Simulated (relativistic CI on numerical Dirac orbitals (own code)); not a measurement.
# Level scheme of Og²⁺

These numbers are calculated, not measured: Dirac-Coulomb-Breit CI, orbitals from a KLI potential per configuration, QED by a radiative potential, valence Slater integrals scaled by 0.85, P86 correlation energy added to each configuration (own radial code, finite nucleus).

CI space (outside the closed core [Rn] 5f14 6d10): 7s2 7p4, 7s2 7p3 7d, 7s2 7p3 8s, 7s 7p5, 7s2 7p3 7f, 7s2 7p3 8p, 7s2 7p3 6f, 7s2 7p3 9s, 7s2 7p3 8d, 7s2 7p3 9p, 7p6, 7s2 7p3 10s, 7s2 7p3 5g, 7s 7p4 7d, 7s2 7p3 9d, 7s2 7p3 10p, 7s2 7p3 8f, 7s2 7p2 6f 7d, 7s 7p4 7f, 7s2 7p2 7d 7f, 7s2 7p2 7d2, 7s2 7p 7d3, 7s2 7p 7d2 8s, 7s2 7p 7d2 7f, 7s2 7p 7d2 8p, 7s2 7p 6f 7d2, 7s2 7p2 6f2, 7s2 7p 6f2 7d, 7s2 7p 6f2 8s, 7s2 7p 6f2 7f, 7s2 7p 6f2 8p, 7s2 7p 6f3, 7s2 7p2 7f2, 7s2 7p 7d 7f2, 7s2 7p 7f2 8s, 7s2 7p 7f3, 7s2 7p 7f2 8p, 7s2 7p 6f 7f2, 7s2 7p2 8s2, 7s2 7p 7d 8s2, 7s2 7p 7f 8s2, 7s2 7p 8s2 8p, 7s2 7p 6f 8s2, 7s2 7p2 7d 8s, 7s2 7p 7d 7f 8s, 7s2 7p 7d 8s 8p, 7s2 7p 6f 7d 8s. Double excitations out of closed p, d and f shells are left out; levels of such configurations are missing from the list, as are those of other unlisted configurations, and high levels can miss mixing partners. These lack a partner that the ground configuration has and come out too high: 7s2 7p3 9s, 7s2 7p3 8d, 7s2 7p3 9p, 7s2 7p3 10s, 7s2 7p3 5g.

The lowest level is 7s2 7p4 3P_2, with 69 % of that term; Hund's rules for 7s2 7p4 give 3P with J = 2, in agreement.

| No. | Configuration | Term | J | E (cm⁻¹) | % | jj configuration (%) |
| --- | --- | --- | --- | --- | --- | --- |
| 1 | 7s2 7p4 | 3P | 2 | 0.0 | 69 | 7p3/2^2 (99) |
| 2 | 7s2 7p4 | 1S | 0 | 10053.3 | 61 | 7p3/2^2 (98) |
| 3 | 7p3(2P°) 8s | 3P° | 2 | 71332.7 | 46 | 7p3/2 8s (99) |
| 4 | 7p3(2P°) 8s | 1P° | 1 | 74265.5 | 28 | 7p3/2 8s (93) |
| 5 | 7p3(2P°) 7d | 3D° | 2 | 89115.1 | 33 | 7p3/2 7d3/2 (88) |
| 6 | 7s2 7p4 | 3P | 1 | 90959.8 | 96 | 7p1/2 7p3/2^3 (96) |
| 7 | 7p3(2P°) 7d | 3F° | 3 | 91514.1 | 28 | 7p3/2 7d3/2 (79) |
| 8 | 7p3(2P°) 7d | 3P° | 0 | 92588.9 | 59 | 7p3/2 7d3/2 (98) |
| 9 | 7p3(2P°) 7d | 3P° | 1 | 92656.1 | 31 | 7p3/2 7d3/2 (95) |
| 10 | 7p3(2P°) 7d | 3F° | 4 | 92681.3 | 48 | 7p3/2 7d5/2 (99) |
| 11 | 7s2 7p4 | 1D | 2 | 94901.7 | 62 | 7p1/2 7p3/2^3 (89) |
| 12 | 7p3(2P°) 7d | 3P° | 2 | 95836.3 | 32 | 7p3/2 7d5/2 (87) |
| 13 | 7p3(2P°) 8p | 3P | 1 | 98191.2 | 31 | 7p3/2 8p1/2 (97) |
| 14 | 7p3(2P°) 8p | 3D | 2 | 98559.7 | 23 | 7p3/2 8p1/2 (92) |
| 15 | 7p3(2P°) 7d | 3D° | 3 | 102187.7 | 39 | 7p3/2 7d5/2 (77) |
| 16 | 7p3(4S°) 7d | 3D° | 1 | 104330.5 | 37 | 7p3/2 7d5/2 (86) |
| 17 | 7p3(2P°) 8p | 3D | 3 | 114153.1 | 48 | 7p3/2 8p3/2 (98) |
| 18 | 7p3(4S°) 8p | 3P | 1 | 114508.0 | 35 | 7p3/2 8p3/2 (98) |
| 19 | 7p3(2P°) 8p | 3P | 2 | 115748.1 | 44 | 7p3/2 8p3/2 (98) |
| 20 | 7p3(4S°) 8p | 3P | 0 | 118968.6 | 67 | 7p3/2 8p3/2 (96) |
| 21 | 7p3(2D°) 6f | 3G | 3 | 119282.4 | 33 | 7p3/2 6f5/2 (90) |
| 22 | 7p3(2P°) 6f | 3F | 4 | 120759.8 | 30 | 7p3/2 6f7/2 (50) |
| 23 | 7p3(2P°) 6f | 3G | 5 | 122135.0 | 48 | 7p3/2 6f7/2 (98) |
| 24 | 7p3(2P°) 6f | 3D | 3 | 122824.7 | 33 | 7p3/2 6f7/2 (88) |
| 25 | 7p3(2P°) 6f | 3F | 2 | 122905.8 | 33 | 7p3/2 6f5/2 (91) |
| 26 | 7p3(2P°) 6f | 3D | 1 | 123864.5 | 52 | 7p3/2 6f5/2 (94) |
| 27 | 7p3(4S°) 6f | 3F | 4 | 126143.4 | 33 | 7p3/2 6f5/2 (47) |
| 28 | 7p3(4S°) 6f | 3F | 2 | 127358.5 | 29 | 7p3/2 6f7/2 (89) |
| 29 | 7p3(2P°) 9s | 3P° | 2 | 134754.9 | 46 | 7p3/2 9s (99) |
| 30 | 7p3(2P°) 9s | 1P° | 1 | 135722.2 | 29 | 7p3/2 9s (93) |
| 31 | 7p3(2P°) 8d | 3D° | 2 | 142467.1 | 34 | 7p3/2 8d3/2 (94) |
| 32 | 7p3(2P°) 8d | 3F° | 3 | 143234.7 | 27 | 7p3/2 8d3/2 (81) |
| 33 | 7p3(2P°) 8d | 3P° | 1 | 143515.9 | 29 | 7p3/2 8d3/2 (96) |
| 34 | 7p3(2P°) 8d | 3P° | 0 | 143747.5 | 61 | 7p3/2 8d3/2 (99) |
| 35 | 7p3(2P°) 8d | 3F° | 4 | 144358.4 | 49 | 7p3/2 8d5/2 (99) |
| 36 | 7s2 7p3 8d | 3D° | 2 | 144718.5 | 34 | 7p3/2 8d5/2 (93) |
| 37 | 7p3(2P°) 9p | 3P | 1 | 145279.2 | 32 | 7p3/2 9p1/2 (99) |
| 38 | 7p3(2P°) 9p | 3D | 2 | 145324.6 | 24 | 7p3/2 9p1/2 (98) |
| 39 | 7p3(4S°) 8d | 3D° | 3 | 146658.4 | 42 | 7p3/2 8d5/2 (78) |
| 40 | 7p3(4S°) 8d | 3D° | 1 | 147752.5 | 35 | 7p3/2 8d5/2 (89) |
| 41 | 7s2 7p2 8s2 | 3P | 0 | 150928.9 | 37 | 7p1/2^2 (52) |
| 42 | 7p3(2P°) 7f | 3F | 3 | 151403.7 | 34 | 7p3/2 7f5/2 (94) |
| 43 | 7p3(2P°) 9p | 3D | 3 | 151875.5 | 48 | 7p3/2 9p3/2 (98) |
| 44 | 7p3(4S°) 9p | 3P | 1 | 151986.6 | 36 | 7p3/2 9p3/2 (98) |
| 45 | 7p3(2P°) 7f | 3F | 4 | 152027.8 | 30 | 7p3/2 7f7/2 (49) |
| 46 | 7p3(2P°) 9p | 3P | 2 | 152205.6 | 37 | 7p3/2 9p3/2 (79) |
| 47 | 7p3(2P°) 7f | 3F | 2 | 152696.6 | 27 | 7p3/2 7f5/2 (78) |
| 48 | 7p3(2P°) 7f | 3G | 5 | 152844.9 | 49 | 7p3/2 7f7/2 (99) |
| 49 | 7s2 7p3 7f | 3F | 3 | 152918.3 | 32 | 7p3/2 7f7/2 (92) |
| 50 | 7p3(2P°) 7f | 3D | 1 | 153266.7 | 54 | 7p3/2 7f5/2 (95) |
| 51 | 7p3(4S°) 7f | 3F | 4 | 154616.6 | 35 | 7p3/2 7f7/2 (47) |
| 52 | 7p3(4S°) 7f | 3F | 2 | 155596.1 | 28 | 7p3/2 7f7/2 (88) |
| 53 | 7p3(4S°) 9p | 3P | 0 | 156939.1 | 35 | 7p3/2 9p3/2 (50) |
| 54 | 7p3(2P°) 10s | 3P° | 2 | 160254.8 | 41 | 7p3/2 10s (87) |
| 55 | 7p3(2P°) 10s | 1P° | 1 | 160853.3 | 29 | 7p3/2 10s (94) |
| 56 | 7p3(4S°) 8s | 5S° | 2 | 161187.8 | 46 | 7p1/2 7p3/2^2 8s (85) |
| 57 | 7p3(4S°) 5g | 3G° | 4 | 163963.4 | 35 | 7p3/2 5g7/2 (95) |
| 58 | 7p3(2P°) 5g | 3G° | 5 | 163980.1 | 46 | 7p3/2 5g9/2 (96) |
| 59 | 7p3(2P°) 5g | 3G° | 4 | 164239.1 | 33 | 7p3/2 5g9/2 (95) |
| 60 | 7p3(2P°) 5g | 3G° | 3 | 164250.4 | 49 | 7p3/2 5g7/2 (96) |
| 61 | 7p3(2P°) 5g | 1H° | 5 | 164522.0 | 27 | 7p3/2 5g7/2 (96) |
| 62 | 7p3(2P°) 5g | 3H° | 6 | 164524.4 | 50 | 7p3/2 5g9/2 (99) |
| 63 | 7p3(2P°) 9d | 3D° | 2 | 164535.8 | 32 | 7p3/2 9d3/2 (90) |
| 64 | 7p3(2P°) 5g | 3F° | 3 | 164795.8 | 15 | 7p3/2 5g9/2 (53) |
| 65 | 7p3(2P°) 5g | 3F° | 2 | 164869.8 | 52 | 7p3/2 5g7/2 (93) |
| 66 | 7p3(2P°) 9d | 3D° | 1 | 164983.5 | 30 | 7p3/2 9d3/2 (95) |
| 67 | 7p3(2P°) 5g | 3F° | 3 | 164991.7 | 15 | 7p3/2 5g9/2 (43) |
| 68 | 7p3(2P°) 9d | 3P° | 0 | 165141.3 | 62 | 7p3/2 9d3/2 (99) |
| 69 | 7p3(2P°) 9d | 3F° | 4 | 165557.4 | 49 | 7p3/2 9d5/2 (99) |
| 70 | 7p3(4S°) 9d | 3D° | 2 | 165562.1 | 34 | 7p3/2 9d5/2 (95) |

Energies count from the lowest computed level; ° marks odd parity. Percentages are summed over parent terms; the parents shown are those of the largest component, closed shells are left out there. Filled j subshells are mostly left out of the jj labels.

The mean weight of the leading LS term, summed over parents, in these 70 levels is 40 %, and that of the leading jj configuration (from the same eigenvectors) 88 %, so jj coupling describes them better and the LS labels are nominal.

Correlation outside the listed configurations is missing or only estimated: errors of thousands of cm⁻¹ between configurations and terms are usual at this charge. Rates and lifetimes follow the computed energies and can be off by large factors. The fine structure of a lone outer electron comes out too small, for d and f at times inverted, and misplaced configurations move strength between like terms.

LS names give the leading component of a level, which can be under half, so a name can repeat, a term be missing and a line seem to break the LS rules.

The run behind this took 23 s of wall time on one thread of Arm Neoverse N1. The host was shared with other jobs.
